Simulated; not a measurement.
Values are calculated unless marked as measured or tabulated.
All-electron atom: the cobalt ion Co12+ in [Ne] 3s2 3p2 4f1 (not the ground configuration).

Code: a radial shooting solver on a logarithmic mesh with Libxc functionals. Model: non-relativistic Kohn-Sham, r2SCAN, spin-polarised, spherical densities, point nucleus; open shells are filled with parallel spins first; meta-GGA in the generalised Kohn-Sham scheme.

Energy parts (eV):
total: -35713.265
kinetic: 35697.527
electron-nucleus: -79387.686
Hartree: 9271.433
exchange-correlation: -1294.539

Orbitals (lengths in bohr, moments of r in powers of bohr; r(90%) holds 90 % of the orbital's charge):
\begin{tabular}{lrrrrr}
orbital & occ. & eigenvalue (eV) & <1/r> & r(90%) & <r> \\ \hline
1s up & 1 & -7923.803 & 26.51 & 0.101 & 0.05692 \\
1s down & 1 & -7921.512 & 26.52 & 0.101 & 0.05690 \\
2s up & 1 & -1262.022 & 5.775 & 0.395 & 0.2559 \\
2s down & 1 & -1260.849 & 5.774 & 0.394 & 0.2557 \\
2p up & 3 & -1145.973 & 5.710 & 0.365 & 0.2237 \\
2p down & 3 & -1143.583 & 5.707 & 0.364 & 0.2236 \\
3s up & 1 & -408.6039 & 2.124 & 0.980 & 0.6744 \\
3s down & 1 & -398.0084 & 2.110 & 0.986 & 0.6778 \\
3p up & 2 & -370.9516 & 2.053 & 0.991 & 0.6691 \\
3p down & 0 & -360.4585 & 2.047 & 0.996 & 0.6711 \\
3d up & 0 & -312.7354 & 1.907 & 0.964 & 0.6262 \\
3d down & 0 & -303.6919 & 1.923 & 0.959 & 0.6217 \\
4s up & 0 & -189.5362 & 1.036 & 1.91 & 1.362 \\
4s down & 0 & -173.8388 & 1.101 & 1.89 & 1.321 \\
4p up & 0 & -175.7243 & 1.002 & 1.97 & 1.392 \\
4p down & 0 & -159.0762 & 1.067 & 1.96 & 1.350 \\
4f up & 1 & -141.8146 & 0.8873 & 1.88 & 1.285 \\
4f down & 0 & -125.3970 & 0.9308 & 1.82 & 1.230 \\
5f up & 0 & -87.5268 & 0.5524 & 3.33 & 2.322 \\
\end{tabular}

The highest occupied level is 4f up at -141.81 eV. The configuration is held as typed, so some empty levels lie below it. Virial ratio -V/T = 2.00044. Summed over all electrons, <r^2> = 4.449 bohr^2, which gives a Langevin (diamagnetic) susceptibility term of -3.52 x 10^-6 cm^3/mol. The density falls to 0.001 e/bohr^3 at r = 2.37 bohr. The spin density at the nucleus is 0.143 e/bohr^3 (1s -2.347, 2s 0.748, 3s 1.742), a Fermi contact field of 7.5 T.

The calculation behind this took 0.11 s of wall time on one thread (processor not recorded).
